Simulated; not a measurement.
Reactions of `N=[C]([SiH3])[GeH3]`.

Gas-phase electronic energies from the program, PBE0-D4/def2-TZVP geometries. CCSD(T)/CBS is the MP2 limit (def2-TZVPP, def2-QZVPP) plus CCSD(T) − MP2 in def2-TZVPP, frozen cores. This one scheme is used for every species. Double bonds are as drawn, so ΔE can hold a change between cis and trans. DFT in def2-TZVPP. def2 core potentials past Kr. For Br, Ge, In outer-core shells are correlated without core-valence functions, which leaves a few kJ/mol of doubt a bond. Scalar relativity is left out up to krypton. Each species was taken in one conformer, which may not be the lowest.

| reaction | B2PLYP (kJ/mol) | CCSD(T)/CBS(def2) (kJ/mol) |
| --- | --- | --- |
| `N=[C]([SiH3])[GeH3]` + `C=[C]([AlH2])S` → `C=[C](S)[GeH3]` + `N=[C]([AlH2])[SiH3]` | 20 | 18 |
| `N=[C]([SiH3])[GeH3]` + `N=C=O` → `O=C=[N][GeH3]` + `N=C[SiH3]` | -62 | -56 |
| `N=[C]([SiH3])[GeH3]` + `BS[SiH3]` → `B[S][GeH3]` + `N=C([SiH3])[SiH3]` | 1 | 5 |
| `N=[C]([SiH3])[GeH3]` + `C=C(N)O` → `C=C(N)[O][GeH3]` + `N=C[SiH3]` | -41 | -37 |
| `N=[C]([SiH3])[GeH3]` + NH₃ → `N=C(N)[SiH3]` + GeH₄ | -19 | -5 |
| `N=[C]([SiH3])[GeH3]` + `C[NH][InH2]` → `C[N]([GeH3])[InH2]` + `N=C[SiH3]` | -25 | -28 |
| `N=[C]([SiH3])[GeH3]` + `F/C=C(\F)Br` → `F/C(Br)=C\[SiH3]` + `N=[C](F)[GeH3]` | -98 | -92 |
| `N=[C]([SiH3])[GeH3]` + H₂S → `N=[C](S)[GeH3]` + SiH₄ | -1 | 5 |
| `N=[C]([SiH3])[GeH3]` + `[Cl][InH][Cl]` → `[Cl][In]([Cl])[GeH3]` + `N=C[SiH3]` | -85 | -82 |
| `N=[C]([SiH3])[GeH3]` + `COB(F)F` → `FB(F)O[SiH3]` + `C[C](=N)[GeH3]` | -176 | -176 |

Largest T1 diagnostic: 0.018, for `N=C=O`.

Wall times of runs on species here (3 to 12 atoms): PBE0-D4/def2-TZVPP single point (28 runs), 0.25 to 6.5 s each on 2 to 4 threads, plus one NVIDIA H100 GPU for one of the runs; PBE0-D4/def2-TZVP vibrational analysis (22 runs), 2.9 s to 4.4 min each on 2 to 4 threads, plus one NVIDIA H100 GPU for one of the runs. They ran on various AMD EPYC, Arm Neoverse and Intel Xeon processors (where recorded). Some hosts and some GPUs were shared, so the times are rough. The program was a development build.
